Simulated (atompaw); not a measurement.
**Before and after: PAW (atompaw) potential for neptunium**

- Element: neptunium
- Generator: atompaw 4.2.0.5
- Type: PAW
- Functional: PBE
- Relativity: scalar-relativistic
- Frozen core: [Xe] 4f14 5d10
- Valence charge: 15
- Reference configuration: 5f5 6s2 6p6 6d0 7s2 7p0
- Partial waves: 6s (bound); 7s (bound); 6p (bound); 7p (bound, empty); 6d (bound, empty); 6d channel at 2.55 Ry; 5f (bound); 5f channel at 0.55 Ry
- Local potential: troulliermartins scheme with l = 4 at -0.5 Ry, radius 2.90 bohr
- Core correction: smooth core density matched at 2.05 bohr
- Augmentation charge: sinc compensation charge, radius 2.85 bohr; PAW radius 3.00 bohr; waves and projectors: bloechl

Change: waves 6s (bound): rc 2.35 bohr; 7s (bound): rc 3.00 bohr; 6p (bound): rc 2.90 bohr; 7p (bound): rc 3.00 bohr; 6d (bound): rc 3.00 bohr; 6d channel at 2.55 Ry: rc 3.00 bohr; 5f (bound): rc 3.00 bohr; 5f channel at 0.55 Ry: rc 3.00 bohr; augmentation sinc compensation charge, radius 2.85 bohr; PAW radius 3.00 bohr; waves and projectors: custom rrkj vanderbiltortho.

Cutoffs: the cutoffs (Ry, on a coarse ladder) from which the occupation-weighted sum of valence levels, in a spherical-Bessel basis at the reference potential, stays within 10 and 1 mRy of its value at 400 Ry; they do not see the model core or the augmentation charge, which bear on the density cutoff.

Task: What does the change do?

Result: The potential gets softer (30 Ry and 35 Ry → 15 Ry and 21 Ry); the range in which the s phases agree narrows (upper end 2.6 → 1.5); the range in which the p phases agree narrows (upper end 4.5 → 1.1); neither file shows a bound ghost.

| quantity | base | changed |
| --- | --- | --- |
| cutoff, loose | 30 Ry | 15 Ry |
| cutoff, tight | 35 Ry | 21 Ry |
| loose cutoff by channel (10 mRy a level) | s 10 Ry, p 12 Ry, f 25 Ry | s 8 Ry, p 8 Ry, f 12 Ry |
| bound ghosts | none | none |
| s: phases at 3.02 bohr within 0.05 rad from the reference energy up to (Ry; the scan ends near 5) | 2.6 | 1.5 |
| p: phases at 3.02 bohr within 0.05 rad from the reference energy up to (Ry; the scan ends near 5) | 4.5 | 1.1 |
| d: phases at 3.02 bohr within 0.05 rad from the reference energy up to (Ry; the scan ends near 5) | to the end of the scan | to the end of the scan |
| f: phases at 3.02 bohr within 0.05 rad from the reference energy up to (Ry; the scan ends near 5) | 1.8 | 1.5 |
| lowest overlap eigenvalue by channel | s 0.46, p 0.66, d 0.78, f 1.00 | s 0.38, p 0.02, d 0.23, f 0.86 |

 The cutoffs see the waves, projectors and local potential, not the compensation charge or the core.

Cost: of two timed runs behind this, the shorter took 65 s of wall time and the longer 83 s, on one thread (processor not recorded).
